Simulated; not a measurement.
All-electron atom: the calcium ion Ca3+ in [Ne] 3s2 3p5 (the NIST ground configuration). Calculated with a radial shooting solver on a logarithmic mesh with Libxc functionals: non-relativistic Kohn-Sham, LDA (Slater exchange, Perdew-Wang correlation), spin-polarised, spherical densities, point nucleus; open shells are filled with parallel spins first.

Normalised radial functions P(r) = r R(r), r in bohr:

```
   r/bohr * 3p down (the largest magnitude, 0.976, reaches the edge; | marks zero)
 0.006584                             *
 0.009513                             *
  0.01363                             *
   0.0197                             |*
  0.02824                             |*
   0.0408                             |  *
  0.05848                             |    *
  0.08449                             |       *
   0.1211                             |          *
    0.175                             |             *
   0.2508                             |            *
   0.3624                             |    *
   0.5194                    *        |
   0.7444       *                     |
    1.076  *                          |
    1.542         *                   |
    2.228                    *        |
    3.193                           * |
    4.613                             *
```

3p down: eigenvalue -59.032 eV, 1 radial node at r = 0.419 bohr, <r> = 1.21 bohr, 90 % of the charge inside 1.85 bohr.

The calculation behind this took 0.16 s (wall time) on one thread (processor not recorded).
